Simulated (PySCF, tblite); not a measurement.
Isomers of [C7H12P]+ (charge +1). Computed with GFN2-xTB (tblite): harmonic, unscaled wavenumbers at the GFN2-xTB geometry, gas phase. Errors from tens to a few hundred cm⁻¹ against measured bands are possible. Modes of hydrogen on phosphorus can be 10 to 20 % off. One conformer each.

Electronic energies: PBE0-D3(BJ)/def2-SVP at its own geometries (PySCF, gas phase).

```csv
SMILES,"electronic energy, lowest = 0 (kcal/mol)"
C=C[P+](C)(C)C#CC,26.8
C#CC[P@H+](C)CC=C,46.5
C[C@H]1C=C[P@H+](C)C=C1,0.0
C=CC1=CCC[P@@H+]1C,0.7
C=C[P+]1(C)CC=CC1,0.2
```

Task: How do GFN2-xTB zero-point energies change the relative energies?

Result: 
```tsv
SMILES	ZPE (kcal/mol)	of it from modes above 1550 cm⁻¹	electronic (kcal/mol)	with ZPE, lowest = 0 (kcal/mol)	lowest mode (cm⁻¹)	rings
C[C@H]1C=C[P@H+](C)C=C1	103.8	55.6	0.0	0.3	33	1
C=C[P+]1(C)CC=CC1	103.3	56.6	0.2	0.0	27	1
C=CC1=CCC[P@@H+]1C	103.2	55.6	0.7	0.5	55	1
C=C[P+](C)(C)C#CC	101.2	57.6	26.8	24.5	18i	0
C#CC[P@H+](C)CC=C	100.6	56.9	46.5	43.5	29	0
```

The zero-point energies span 3.2 kcal/mol, from `C#CC[P@H+](C)CC=C` to `C[C@H]1C=C[P@H+](C)C=C1`. Slightly imaginary modes are left out of the zero-point energy: `C=C[P+](C)(C)C#CC` 18.3i cm⁻¹. With it `C=C[P+]1(C)CC=CC1` becomes the lowest.

Task: And how do the electronic energies of GFN2-xTB itself compare?

Result: `C[C@H]1C=C[P@H+](C)C=C1` 0.0; `C=C[P+]1(C)CC=CC1` 4.1; `C=CC1=CCC[P@@H+]1C` 0.9; `C=C[P+](C)(C)C#CC` 25.8; `C#CC[P@H+](C)CC=C` 40.4 kcal/mol, lowest = 0. Against the energies above, taken from the same isomer `C[C@H]1C=C[P@H+](C)C=C1`, the largest difference is 6.1 kcal/mol. The two levels were optimised apart and needn't hold the same conformer.

Task: What do entropy and thermal enthalpy add at 298.15 K and 1 bar (rigid rotor, harmonic oscillator, one conformer each)?

Result: 
```tsv
SMILES	point group	symmetry number	S (cal/(mol K))	H − H(0) (kcal/mol)	ZPE + H − H(0) − TS (kcal/mol)
C[C@H]1C=C[P@H+](C)C=C1	Cs	1	94.6	6.52	82.2
C=C[P+]1(C)CC=CC1	C1	1	98.7	6.85	80.8
C=CC1=CCC[P@@H+]1C	C1	1	95.0	6.62	81.5
C#CC[P@H+](C)CC=C	C1	1	106.1	7.72	76.6
```

Not tabulated: `C=C[P+](C)(C)C#CC` (lowest mode only 18i cm⁻¹).

Wall times with 20 atoms in the input: PBE0-D3(BJ)/def2-SVP geometry optimisation in PySCF (5 runs), 1.7 to 3 min each. They ran on one thread of various Arm Neoverse and Intel Xeon processors. The hosts were shared with other jobs.
